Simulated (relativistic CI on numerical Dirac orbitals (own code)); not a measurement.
## Og⁵⁷⁺: sensitivity of the levels to the model

Base calculation: Dirac-Coulomb-Breit CI, KLI orbitals optimised for each configuration, model QED, unscaled Slater integrals.

Configuration list (outside the closed core [Kr]): 4d10.4f14.5s, 4d10.4f14.5p, 4d10.4f13.5s2, 4d10.4f14.5d, 4d10.4f14.5f, 4d10.4f14.5g, 4d10.4f13.5s.5p, 4d9.4f14.5s2, 4d10.4f14.6s, 4d10.4f13.5s.5d, 4d10.4f14.6p, 4d9.4f14.5s.5p, 4d10.4f13.5s.5f, 4d10.4f14.6d, 4d10.4f13.5s.6s, 4d10.4f13.5s.5g. Double excitations out of closed p, d and f shells are left out; levels of such configurations are missing from the list, as are those of other unlisted configurations, and high levels can miss mixing partners.

Variants: (1) QED terms removed; (2) non-relativistic limit. Shifts of the energy above 4d10.4f14.5s 2S_1/2, in eV, for the lowest level and the first level of each name with at least 55 % of one term (blank where a level changes its place among those of its configuration and J or its character, or is not in the variant):

```
                  Level     Base   Δ(1)     Δ(2)
    4d10.4f14.5s 2S_1/2     0.00   0.00     0.00
   4d10.4f14.5p 2P°_1/2   126.17  +2.14   -30.14
  4d10.4f13.5s2 2F°_7/2   445.12  -3.29  +605.95
  4d10.4f13.5s2 2F°_5/2   495.66  -3.45  +555.42
   4d10.4f14.5p 2P°_3/2   529.01  +2.24  -432.98
 4d10.4f13.5s.5p 4G_5/2   608.09  -1.34  +525.24
    4d10.4f14.5d 2D_3/2   720.27  +3.06  -449.72
    4d10.4f14.5d 2D_5/2   785.16  +2.96  -514.60
4d10.4f13.5s.5p 4G_11/2   963.44  -1.07  +169.89
 4d10.4f13.5s.5p 2D_3/2   965.99  -1.07  +169.54
 4d10.4f13.5s.5p 4D_1/2  1012.28  -1.23  +119.07
 4d10.4f13.5s.5p 4D_3/2  1014.79  -1.23         
   4d10.4f14.5f 2F°_5/2  1015.03  +3.13  -518.63
   4d10.4f14.5f 2F°_7/2  1033.86  +3.07  -537.46
```

At this charge energies of transitions that change n are usually good to better than 1 %, and those within a shell (Δn = 0) to a few per cent.

Ionisation energy from the two ground configurations alone: base 3168.31 eV; QED terms removed 3171.36 eV.

LS names give the leading component of a level, which can be under half, so a name can repeat, a term be missing and a line seem to break the LS rules.

Timing: 3 timed runs behind this took 0.6 to 0.95 s of wall time each, on one thread of Arm Neoverse V2. The hosts were shared with other jobs.
